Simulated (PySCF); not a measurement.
Predicted microwave data (PBE0/pcSseg-1 in PySCF (dipole) on a GFN2-xTB geometry, gas phase) for one isomer of C7H10O2:

- Rotational constants: A = 3824, B = 860.8, C = 781.8 MHz
- Dipole components: |μa| = 2.78 D, |μb| = 0.52 D, |μc| = 0.98 D
- Inertial defect: -72.81 u·Å²
- κ: -0.95

**Question.** Which candidate fits, each taken in the one conformer that was computed?
A. `[CH3:1][O:2][CH2:3][C@@:4]1([CH3:5])[CH:6]=[CH:7][C:8]1=[O:9]` with C1–O2–C3–C4 -173°, O2–C3–C4–C5 -178°
B. `[CH2:1]=[CH:2][C@@H:3]1[CH2:4][CH2:5][O:6][C:7](=[O:8])[CH2:9]1` with C1–C2–C3–C4 -123°, C2–C3–C4–C5 176°, C3–C4–C5–O6 54°, C4–C5–O6–C7 -27°, C5–O6–C7–O8 -174°
C. `[CH3:1][CH2:2][O:3][C:4]1=[CH:5][O:6][CH:7]=[CH:8][CH2:9]1` with C1–C2–O3–C4 180°, C2–O3–C4–C5 0°
D. `[CH3:1]/[CH:2]=[C:3]([CH3:4])/[CH:5]=[CH:6]\[C:7](=[O:8])[OH:9]` with C2–C3–C5–C6 -160°, C5–C6–C7–O8 -135°, C6–C7–O9–H 178°
E. `[CH2:1]=[CH:2][C@H:3]1[O:4][CH2:5][C:6]12[CH2:7][O:8][CH2:9]2` with C1–C2–C3–O4 148°

**Answer.** D. It is C/C=C(C)/C=C\C(=O)O, a near-prolate asymmetric top, point group C1. The candidates at the same level (rigid rotor, commonest isotopes):

| SMILES | A (MHz) | B (MHz) | C (MHz) | μa (D) | μb (D) | μc (D) | Δ (u·Å²) | point group | rotor |
| --- | --- | --- | --- | --- | --- | --- | --- | --- | --- |
| C=C[C@@H]1CCOC(=O)C1 | 3118 | 1107 | 870.9 | 4.11 | 2.51 | 0.19 | -38.29 | C1 | asymmetric top |
| C/C=C(C)/C=C\C(=O)O | 3824 | 860.8 | 781.8 | 2.78 | 0.52 | 0.98 | -72.81 | C1 | near-prolate asymmetric top |
| COC[C@@]1(C)C=CC1=O | 2314 | 1283 | 1171 | 1.43 | 2.72 | 1.76 | -180.54 | C1 | asymmetric top |
| C=C[C@H]1OCC12COC2 | 2327 | 1486 | 1082 | 0.12 | 0.13 | 0.06 | -90.35 | C1 | asymmetric top |
| CCOC1=COC=CC1 | 4539 | 910.5 | 769.3 | 1.07 | 0.01 | 0.00 | -9.46 | Cs | near-prolate asymmetric top |

`CCOC1=COC=CC1` has A 19 % too high; `C=C[C@@H]1CCOC(=O)C1` has B 29 % too high; `COC[C@@]1(C)C=CC1=O` has C 50 % too high; `C=C[C@H]1OCC12COC2` has B 73 % too high. No structure here is proved a minimum.

Cost: 5 timed runs behind this (PBE0/pcSseg-1 NMR shielding; inputs of 19 atoms) took 31 to 44 s of wall time each (median 39 s), on one thread of Arm Neoverse V2 (where recorded). Some hosts were shared, so the times are rough.
